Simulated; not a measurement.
A set of 12 reactions (group exchange), with CCSD(T)/CBS values in kJ/mol:

| reaction | ΔE |
| --- | --- |
| `[NH2][GeH2][O][SiH](N)Cl` + `BO` → `N[SiH](Cl)BO` + `[NH2][GeH2][OH]` | 165.0 |
| `C=C[SiH2]O[SiH](F)F` + `C#N` → `N#C[SiH](F)F` + `C=C[SiH2]O` | 116.3 |
| `C=CCCC` + `CC=O` → `CCCCC=O` + `C=C` | 12.0 |
| `C=N[Si](N)(O)F` + `CC#CO` → `N[Si](O)(O)F` + `C=NC#CC` | -127.2 |
| `[SiH3]OC[SiH2]S` + `O=COCS` → `O=COC[SiH2]S` + `[SiH3]OCS` | 1.9 |
| `C[O][AlH][SH]` + `[CH2]1[AlH][AlH]1` → `C[CH]1[AlH][AlH]1` + `[OH][AlH][SH]` | -47.7 |
| `FB(CCl)[SiH2]S` + `CSC` → `CS[SiH2]S` + `CB(F)CCl` | -143.7 |
| `O[SiH2]C[SiH](O)F` + `C[SiH](O)F` → `O[Si@H](F)C[Si@H](O)F` + `C[SiH2]O` | 2.1 |
| `BSC(=C)[SiH3]` + `B[Se]C` → `C[Se]B[SiH3]` + `BSC=C` | 8.4 |
| `COCBF` + `[AlH2][SiH3]` → `CO[CH2][AlH][SiH3]` + `BF` | 17.7 |
| `O/C=C/[SiH2][SiH3]` + `C=C[SiH2][SiH3]` → `C=C[SiH]([SiH3])[SiH3]` + `O/C=C/[SiH3]` | -12.3 |
| `N[SiH](O)S[SiH3]` + `OC[SiH2]Cl` → `OC([SiH3])[SiH2]Cl` + `N[SiH](O)S` | 70.8 |

Calculated with an electronic-structure code (gas phase, PBE0-D4/def2-TZVP geometries, no zero-point term in ΔE). CCSD(T)/CBS adds triple-zeta CCSD(T) − MP2 to the extrapolated MP2 energy (def2 sets, frozen cores). This one scheme is used for every species. Double bonds are as drawn, so ΔE can hold a change between cis and trans. Functionals use def2-TZVPP. B3LYP here is the variant with VWN-RPA as its local correlation; programs differ in this. For Ge, Se outer-core shells are correlated without core-valence functions, which leaves a few kJ/mol of doubt a bond. Scalar relativity is left out up to krypton. One conformer a species, not always the lowest.

**Question.** Give the mean, mean absolute and largest difference (level minus CCSD(T)/CBS, kJ/mol) for: PBE0-D4, B3LYP-D4, ωB97X-V, ωB97M-V, B2PLYP, PBE, PBE0, SCS-MP2/def2-TZVPP, CCSD(T)/def2-TZVPP, HF/def2-QZVPP, MP2/def2-QZVPP, HF/CBS(def2), MP2/CBS(def2), CCSD/CBS(def2). (Estimate.)

**Answer.** The program gave:
```json
{"level": "PBE0-D4", "mean": "-1.1", "mean absolute": "3.5", "largest": "-12.6"}
{"level": "B3LYP-D4", "mean": "1.0", "mean absolute": "1.5", "largest": "7.7"}
{"level": "ωB97X-V", "mean": "1.7", "mean absolute": "2.9", "largest": "10.0"}
{"level": "ωB97M-V", "mean": "1.4", "mean absolute": "2.4", "largest": "8.7"}
{"level": "B2PLYP", "mean": "0.1", "mean absolute": "2.0", "largest": "4.6"}
{"level": "PBE", "mean": "-3.8", "mean absolute": "7.1", "largest": "-28.4"}
{"level": "PBE0", "mean": "-1.8", "mean absolute": "5.2", "largest": "-18.8"}
{"level": "SCS-MP2/def2-TZVPP", "mean": "1.1", "mean absolute": "2.2", "largest": "8.9"}
{"level": "CCSD(T)/def2-TZVPP", "mean": "0.2", "mean absolute": "1.3", "largest": "2.5"}
{"level": "HF/def2-QZVPP", "mean": "6.2", "mean absolute": "7.8", "largest": "18.8"}
{"level": "MP2/def2-QZVPP", "mean": "-0.3", "mean absolute": "3.9", "largest": "8.6"}
{"level": "HF/CBS(def2)", "mean": "6.2", "mean absolute": "7.8", "largest": "18.9"}
{"level": "MP2/CBS(def2)", "mean": "-0.5", "mean absolute": "4.0", "largest": "-7.5"}
{"level": "CCSD/CBS(def2)", "mean": "0.9", "mean absolute": "1.3", "largest": "3.0"}
```

The largest T1 diagnostic in the set is 0.015, for `O=COCS` (customary mark 0.02).

CCSD(T)/CBS is a level of theory with its own doubt, and the functionals carry their triple-zeta basis error, so these figures describe this set and don't rank the functionals.

Wall-clock times of runs on species here (3 to 16 atoms): PBE0-D4/def2-TZVPP single point (48 runs), 0.3 to 15 s each on 2 to 4 threads, plus one NVIDIA H100 GPU for 7 of the runs; wB97X-V/def2-TZVPP single point (48 runs), 0.85 to 27 s each on 2 to 4 threads, plus one NVIDIA H100 GPU for 7 of the runs; wB97M-V/def2-TZVPP single point (48 runs), 0.95 to 35 s each on 2 to 4 threads, plus one NVIDIA H100 GPU for 7 of the runs; CCSD(T)/def2-QZVPP single point (8 runs), 3.6 s to 2.7 min each on 2 threads, plus one NVIDIA H100 GPU for 5 of the runs; PBE0-D4/def2-TZVP relaxation (48 runs), 1.3 s to 2.1 min each on 2 to 4 threads, plus one NVIDIA H100 GPU for 8 of the runs; PBE0-D4/def2-TZVP vibrational analysis (32 runs), 2.1 s to 6.1 min each on 2 to 4 threads. They ran on various AMD EPYC, Arm Neoverse and Intel Xeon processors (where recorded). Some hosts and some GPUs were shared, so the times are rough. The program was a development build.
